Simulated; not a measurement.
C6H18PdS2⁺, that is cis-PdMe2(SMe2)2 with one electron fewer. The state is a doublet with charge 1. Geometry PBE-D4/def2-SVP, that of the neutral singlet; atoms count from 1.

```csv
atom,x (Å),y (Å),z (Å)
Pd1,0.125,-0.680,0.026
C2,-0.992,-2.340,0.431
H3,-1.298,-2.309,1.500
H4,-0.475,-3.301,0.245
H5,-1.903,-2.304,-0.208
C6,1.744,-1.896,-0.232
H7,2.051,-1.857,-1.301
H8,1.575,-2.956,0.042
H9,2.573,-1.500,0.398
S10,1.343,1.357,-0.560
C11,2.978,0.994,-1.271
C12,1.852,2.071,1.039
H13,3.534,0.276,-0.637
H14,3.550,1.934,-1.399
H15,2.799,0.532,-2.261
H16,2.440,1.334,1.620
H17,2.433,3.001,0.880
H18,0.918,2.305,1.584
S19,-1.726,0.870,0.420
C20,-3.122,0.059,1.257
C21,-2.463,1.136,-1.226
H22,-3.391,-0.887,0.748
H23,-3.989,0.746,1.297
H24,-2.786,-0.173,2.285
H25,-2.756,0.168,-1.678
H26,-3.336,1.815,-1.155
H27,-1.675,1.605,-1.845
```

In the def2 sets Pd takes a core potential; there is no spin–orbit coupling.

Question: Estimate the Mulliken populations from the PBE0/def2-TZVP orbitals of the program.

Answer: 
```
atom  charge (e)  spin (α − β)  d electrons
 Pd1        0.31          0.61         8.74
  C2       -0.51          0.21            –
  H3        0.17          0.00            –
  H4        0.17          0.00            –
  H5        0.15          0.00            –
  C6       -0.50          0.22            –
  H7        0.17          0.00            –
  H8        0.17          0.00            –
  H9        0.15          0.00            –
 S10        0.04         -0.01            –
 C11       -0.38          0.00            –
 C12       -0.35          0.00            –
 H13        0.16          0.00            –
 H14        0.19          0.00            –
 H15        0.18          0.00            –
 H16        0.16          0.00            –
 H17        0.18          0.00            –
 H18        0.17          0.00            –
 S19        0.04         -0.01            –
 C20       -0.38          0.00            –
 C21       -0.35          0.00            –
 H22        0.16          0.00            –
 H23        0.19          0.00            –
 H24        0.18          0.00            –
 H25        0.16          0.00            –
 H26        0.18          0.00            –
 H27        0.17          0.00            –
```
Mulliken values depend strongly on the basis.

Question: Where does the spin sit?

Answer: Summed by element: Pd 0.61, C 0.43, H -0.02, S -0.02, of 1 unpaired in all. Largest on single atoms: Pd1 0.61, C6 0.22, C2 0.21.

Question: And the Mayer bond orders between heavy atoms (over 0.3)?

Answer: Pd1–C2 0.84 (2.04 Å); Pd1–C6 0.84 (2.04 Å); Pd1–S10 0.58 (2.44 Å); Pd1–S19 0.58 (2.45 Å); S10–C11 1.02 (1.82 Å); S10–C12 0.98 (1.82 Å); S19–C20 1.02 (1.82 Å); S19–C21 0.98 (1.82 Å).
